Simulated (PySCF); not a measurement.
Species: [RuCp(CO)2(H2O)]+, C7H7O3Ru (charge +1 and singlet state).
SMILES: `[O+]#[C-]->[Ru+2]1234(<-[OH2])(<-[C-]#[O+])<-[cH]5[cH]->1[cH]->2[cH-]->3[cH]->45`

Theory: TDDFT CAM-B3LYP/def2-SVPD, vertical, gas phase, core orbitals frozen in the response, def2 core potentials past Kr in PySCF. Geometry: PBE0-D3(BJ)/def2-SVP; no solvent, vibrations or thermal averaging. Spin–orbit coupling is left out.

```csv
state,E (eV),λ (nm),f,|μ| (D),symmetry,"main configurations (H = HOMO, L = LUMO)"
S1,3.39,365.5,0.0070,0.74,A″,H→L (82%)
S2,3.68,336.9,0.0046,0.57,A′,"H-2→L (43%), H-1→L (42%)"
S3,4.22,293.9,0.0089,0.74,A′,"H-2→L (40%), H-1→L (39%), H-3→L (12%)"
S4,4.63,267.7,0.012,0.84,A′,H→L+1 (78%)
S5,4.99,248.7,0.0004,0.15,–,"H-1→L+1 (69%), H-2→L+1 (14%)"
S6,5.12,242.2,0.0000,0.01,–,"H-2→L+1 (63%), H-1→L+1 (12%)"
S7,5.47,226.5,0.0026,0.36,A″,"H-4→L (39%), H→L+2 (31%), H→L (10%)"
S8,5.56,223.1,0.013,0.79,A″,"H→L+2 (46%), H-4→L (35%)"
S9,5.63,220.3,0.047,1.48,A′,"H-3→L (55%), H-1→L+2 (10%)"
S10,5.69,217.7,0.0000,0.03,–,H→L+3 (68%)
```

Triplets, Tamm–Dancoff:

| state | E (eV) | λ (nm) | main configurations (H = HOMO, L = LUMO) |
| --- | --- | --- | --- |
| T1 | 2.78 | 445.9 | H→L (83%) |
| T2 | 3.15 | 394.0 | H-1→L (51%), H-2→L (36%) |
| T3 | 3.65 | 339.3 | H-2→L (49%), H-1→L (34%) |
| T4 | 4.01 | 308.8 | H→L+1 (80%) |

The lowest singlet lies at 3.39 eV (366 nm, ultraviolet) and is weak; its leading configuration is HOMO→LUMO (82%). The strongest level in the table is S9 at 5.63 eV (220 nm, f = 0.047). For S1 the Löwdin share of ruthenium is 52% in HOMO and 41% in LUMO. Weighted by f, the mean energy of these states is 5.10 eV. Of the 10 states listed, 3 reach f = 0.01 and 3 stay under 0.0005. The listed states span 2.30 eV, and the widest gap between neighbours is 0.54 eV (S2 to S3). No computed singlet lies in the visible range (380 to 750 nm); the lowest, at 366 nm, stands 0.13 eV above its violet end (3.26 eV); a Tamm–Dancoff triplet lies at 446 nm, without intensity as long as spin–orbit coupling is left out. Symmetry labels in Cs follow from the direction of the transition dipole and are given only for states with f of 0.002 or more. The window holds the lowest 10 singlets.

Time: 4.2 min of wall time (grids of density and orbitals included); peak memory 1.8 GiB. Hardware: Arm Neoverse V2, one thread, shared host with 32 logical CPUs at a one-minute load of 40.
